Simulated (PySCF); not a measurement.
This PySCF input asks for the NMR shieldings of `[GeH3][SiH2][SiH2]CN(C)C`, C₃H₁₅GeNSi₂; the geometry comes from GFN2-xTB.

```python
import basis_set_exchange as bse
import numpy as np
from pyscf import gto, dft
from pyscf.prop import nmr

atoms = """
C    -1.209108   -1.187380   -1.632135
N    -0.697485   -0.397941   -0.526925
C    -1.684478    0.583985   -0.124365
C    -0.325466   -1.250229    0.594998
Si    0.655658   -0.294347    1.933702
Si    1.858837    1.286017    0.748477
Ge    1.545594    1.000397   -1.548325
H    -0.450509   -1.903337   -1.943685
H    -2.123535   -1.736364   -1.364489
H    -1.424777   -0.528983   -2.472650
H    -1.943772    1.202861   -0.982629
H    -1.272739    1.226962    0.652421
H    -2.601258    0.113906    0.261085
H     0.316705   -2.042365    0.202304
H    -1.212276   -1.747656    1.018590
H    -0.300355    0.232082    2.922037
H     1.423500   -1.310158    2.667206
H     1.469561    2.652754    1.127482
H     3.293736    1.219764    1.057900
H     1.673697   -0.392005   -2.087355
H     2.658944    1.701032   -2.315920
H     0.339117    1.590390   -2.211722
"""
names = dict.fromkeys(["C", "N", "Si", "Ge", "H"], "pcSseg-1")
basis = {el: gto.basis.parse(bse.get_basis(n, elements=[el], fmt="nwchem")) for el, n in names.items()}
mol = gto.M(atom=atoms, basis=basis, charge=0, verbose=0)
mf = dft.RKS(mol, xc="PBE0")
mf.grids.level = 2
mf.grids.alignment = dft.numint.BLKSIZE   # the property module wants whole blocks of grid points
mf.conv_tol = 1e-9
mf.kernel()

calc = nmr.RKS(mf)   # GIAO
C = mf.mo_coeff
Co = C[:, mf.mo_occ > 0]
resp = mf.gen_response(singlet=True, hermi=2)
def vind(x):   # induced exchange potential for any number of trial vectors
    d = np.einsum("pi,xij,qj->xpq", C, 2 * x.reshape(-1, C.shape[1], Co.shape[1]), Co, optimize=True)
    return np.einsum("xpq,pi,qj->xij", resp(d - d.transpose(0, 2, 1)), C, Co, optimize=True).ravel()
mo1, _ = nmr.rhf.solve_mo1(calc, with_cphf=vind)
sigma = calc.kernel(mo1)
for i, s in enumerate(sigma):   # ppm
    print("%2d %-2s %9.2f" % (i, mol.atom_pure_symbol(i), np.trace(s) / 3))
```

Q: What does it print?

A: 
```
 0 C     135.78
 1 N     220.42
 2 C     140.45
 3 C     143.48
 4 Si    424.99
 5 Si    477.65
 6 Ge   1677.43
 7 H      29.48
 8 H      29.91
 9 H      29.41
10 H      29.50
11 H      29.69
12 H      30.19
13 H      29.69
14 H      29.91
15 H      27.71
16 H      27.79
17 H      28.21
18 H      28.33
19 H      28.45
20 H      28.20
21 H      28.42
```

These numbers come from an equivalent density-fitted implementation of the same equations, which agrees with the script to about 0.01 ppm for H and up to a few tenths of a ppm for heavy atoms, so last digits may differ.

Relativistic effects, spin–orbit coupling among them, are left out; they matter for Ge and for the light atoms bonded to it.

Size and cost of the density-fitted run: 232 basis functions, 110 s wall time on 1 thread of an Arm Neoverse N1, shared host; peak memory 1.1 GiB.
